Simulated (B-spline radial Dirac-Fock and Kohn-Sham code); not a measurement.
## Fr⁷⁰⁺: scattering cross sections and density moments

System: the Fr⁷⁰⁺ ion, 1s2 2s2 2p6 3s2 3p5.

Calculated with a radial finite-basis atomic code, using Dirac-Fock orbitals of the configuration average with a finite nucleus.

| Item | Value |
| --- | --- |
| Sum of ⟨r⟩ | 1.535 bohr |
| Sum of ⟨r²⟩ | 0.2145 bohr² |
| Sum of ⟨1/r⟩ | 491.69 per bohr |
| Langevin diamagnetic susceptibility | -0.170 × 10⁻⁶ cm³/mol |
| Lamb shielding (α²/3)Σ⟨1/r⟩ | 8728 ppm |

Coherent scattering is the Thomson cross section weighted by f₀², without anomalous dispersion; incoherent scattering is Klein-Nishina weighted by S. The Lamb formula is the non-relativistic shielding expression. Electron correlation is left out. A dash stands where the photon energy is too low for the impulse approximation behind that column.

```tsv
hν (keV)	coherent (b)	incoherent (b)	incoherent per electron (b)
1	192.1	–	–
2	191.8	–	–
5	189.4	–	–
8.0478	185.0	–	–
10	181.2	–	–
30	124.1	–	–
50	79.11	3.355	0.197
1000	0.7008	3.443	0.203
```

Incoherent scattering overtakes coherent scattering between 50 and 1000 keV.
